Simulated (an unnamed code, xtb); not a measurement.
# C4H7O2P: which of two isomers lies lower

We compare a, `C#CC[P@](C)(=O)O`, a singlet, with b, `CC#C[P@](C)(=O)O`, a singlet. Both are isolated molecules in the gas phase, relaxed with B3LYP-D3(BJ)/def2-SVP; the shapes shown needn't be the lowest conformers.

a (Å):

```csv
atom,x (Å),y (Å),z (Å)
C,-1.4496,0.3736,-2.5014
C,-0.6689,0.8485,-1.7063
C,0.2717,1.3697,-0.7293
C,0.1261,-1.1327,0.7844
O,2.2476,0.7053,1.0976
O,1.9969,-0.7460,-1.0828
P,1.2884,0.0901,0.1345
H,-2.1385,-0.0365,-3.2152
H,1.0000,2.0582,-1.1912
H,-0.2417,1.9413,0.0629
H,-0.4963,-1.5419,-0.0234
H,-0.5115,-0.6563,1.5430
H,0.7062,-1.9393,1.2553
H,2.9245,-0.4764,-1.1620
```

b (Å):

```
atom    x (Å)    y (Å)    z (Å)
   C  -1.9950   1.7697  -1.3951
   C  -0.7790   1.0946  -0.9694
   C   0.2391   0.5317  -0.6140
   C   1.2253  -1.8024   0.6774
   O   2.5565   0.6751   0.8240
   O   2.4764  -0.7316  -1.3987
   P   1.7314  -0.2216  -0.0328
   H  -2.0762   1.7810  -2.4942
   H  -2.8874   1.2617  -0.9947
   H  -2.0105   2.8132  -1.0406
   H   0.6884  -2.4074  -0.0668
   H   0.5763  -1.6111   1.5437
   H   2.1291  -2.3342   1.0097
   H   3.0706  -0.0391  -1.7256
```

**Question.** Which of the two would you expect CCSD(T)/def2-SVP + ΔMP2/def2-TZVPP electronic energies to favour?

**Answer.** Structure b; the calculation gives E(b) − E(a) = −20.1 kJ/mol.

Level by level:

```
                             level               geometry  E(b) − E(a) (kJ/mol)  departure from the last row (kJ/mol)  job, with rough time for the two
                          GFN2-xTB               GFN2-xTB                   −14.5                                  +5.6                      optimisation
                         HF/STO-3G               GFN2-xTB                   −32.6                                 −12.5              single point, 0.28 s
                r2SCAN-D4/def2-SVP               GFN2-xTB                   −25.7                                  −5.7               single point, 2.8 s
             B3LYP-D3(BJ)/def2-SVP  B3LYP-D3(BJ)/def2-SVP                   −19.9                                  +0.2                optimisation, 38 s
                       HF/def2-SVP  B3LYP-D3(BJ)/def2-SVP                   −25.3                                  −5.2           part of the CCSD(T) run
                      MP2/def2-SVP  B3LYP-D3(BJ)/def2-SVP                   −22.8                                  −2.7           part of the CCSD(T) run
                  CCSD(T)/def2-SVP  B3LYP-D3(BJ)/def2-SVP                   −21.3                                  −1.2                      single point
CCSD(T)/def2-SVP + ΔMP2/def2-TZVPP  B3LYP-D3(BJ)/def2-SVP                   −20.1                                                      single point, 45 s
```

As drawn, both hold the same kinds of bond in the same numbers. Structure a has 1 methyl group, b 2.

The levels shown agree on the order. The largest departure from CCSD(T)/def2-SVP + ΔMP2/def2-TZVPP is that of HF/STO-3G, 12.5 kJ/mol. The last row adds to CCSD(T) the change of the MP2 difference between the two basis sets, here +1.2 kJ/mol.

With thermal terms from frequencies at re-optimised GFN2-xTB minima (ideal gas, soft modes damped towards free rotors, one conformer each, 298.15 K, 1 atm): the zero-point term adds +2.5 kJ/mol; ΔH is −16.3 and ΔG −20.7 kJ/mol.

The correlated steps freeze 11 core orbitals. Programs: unnamed code, xtb 6.7.1; the last row on 4 threads of Arm Neoverse V2 on a shared host.
